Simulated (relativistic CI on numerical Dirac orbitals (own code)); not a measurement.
Radial Dirac CI calculation of U²⁺.

Command:

```sh
python run_levels.py task.json out
```

Input:

```
atom U  Z=92  charge=2  electrons=90
nucleus A=238  rms_radius_fm=5.8571
hamiltonian dirac-coulomb  breit=on  qed=on  c_scale=1
orbitals kli  potential=per-configuration
slater_scale 1
correlation none
mixing on
grid step=0.0125 r_max=107.9
scf mixing=0.4 start=previous max_iterations=150 tolerance=2e-08 node_fill=0.05
configurations
  [Rn] 5f4
  [Rn] 5f2 7s2
  [Rn] 5f2 7s 7p
end
```

Output:

```
SCF 1: [Rn] 5f4
 iter      energy (Ha)   residual   last orbital (Ha)
    1    -28043.140247   1.42e+00     -0.81209
    2    -28050.986162   3.90e-01     -1.53066
    3    -28051.404081   2.06e-01     -1.43681
    4    -28051.498191   6.59e-02     -1.38330
    5    -28051.512112   9.20e-03     -1.35578
    6    -28051.512043   1.13e-03     -1.34824
    7    -28051.512280   5.15e-04     -1.34713
    8    -28051.512255   4.33e-05     -1.34678
    9    -28051.512252   7.33e-06     -1.34675
   10    -28051.512252   6.51e-07     -1.34674
   11    -28051.512252   5.21e-08     -1.34674
   12    -28051.512252   4.43e-09     -1.34674
SCF 2: [Rn] 5f2 7s2
 iter      energy (Ha)   residual   last orbital (Ha)
    1    -28051.285994   3.00e-01     -0.67992
    2    -28051.457922   3.59e-02     -0.75951
    3    -28051.466228   2.53e-02     -0.74105
    4    -28051.470096   8.51e-03     -0.70766
    5    -28051.470191   2.01e-03     -0.69476
    6    -28051.470265   1.57e-04     -0.69241
    7    -28051.470274   1.05e-04     -0.69225
    8    -28051.470268   7.77e-06     -0.69213
    9    -28051.470268   1.41e-06     -0.69211
   10    -28051.470269   2.60e-07     -0.69212
   11    -28051.470269   3.87e-09     -0.69212
SCF 3: [Rn] 5f2 7s 7p
 iter      energy (Ha)   residual   last orbital (Ha)
    1    -28051.109344   2.52e-01     -0.48518
    2    -28051.296780   5.78e-02     -0.50404
    3    -28051.309482   8.88e-03     -0.50934
    4    -28051.310020   1.91e-03     -0.51060
    5    -28051.309942   1.38e-03     -0.51047
    6    -28051.310101   1.41e-04     -0.51067
    7    -28051.310076   7.83e-05     -0.51074
    8    -28051.310082   1.36e-05     -0.51075
    9    -28051.310084   7.06e-07     -0.51075
   10    -28051.310084   4.87e-09     -0.51075
orbital energies (Ha): 5p3/2 -7.5482  5d3/2 -4.2660  5d5/2 -3.9772  6s -2.2914  6p1/2 -1.6573  6p3/2 -1.3467  5f5/2 -0.6711  5f7/2 -0.6438
configuration averages (Ha): Dirac-Coulomb, Breit, QED
  5f4                         -28051.512252   37.561303   26.431512
  5f2 7s2                     -28051.470269   37.568990   26.434735
  5f2 7s 7p                   -28051.310084   37.569050   26.434048
levels: no., configuration, term, J, E (cm-1), weight
   1 5f4                    5I   4                0.0  0.92
   2 5f4                    5I   5             2399.3  0.96
   3 5f4                    5I   6             4818.1  0.95
   4 5f4                    5I   7             7151.8  0.91
   5 5f4                    5I   8             9373.4  0.82
   6 5f4                    5F   1            10782.0  0.87
   7 5f4                    5F   2            10939.2  0.70
   8 5f4                    5F   3            12564.4  0.83
   9 5f4                    5F   4            12588.0  0.27
  10 5f4                    5S   2            13516.4  0.75
  11 5f4                    3K   6            13859.5  0.93
  12 5f4                    5G   2            14678.4  0.78
  13 5f4                    3K   7            15088.2  0.50
  14 5f4                    5G   3            15118.8  0.56
lowest total energy -27987.664188 Ha
end: converged
```

Against the reference input this run has: start potential previous. The reference run ends at -27987.664188 Ha with Breit and QED terms. The change (start potential previous) leaves the energy and the levels as they were.

With so few configurations and no correlation, terms lie too far apart (by 10 to 50 % or more near neutrality), their order can be wrong, and levels of other configurations are missing. Terms and fine structure of an open d or f shell near neutrality can be off by tens of per cent either way.
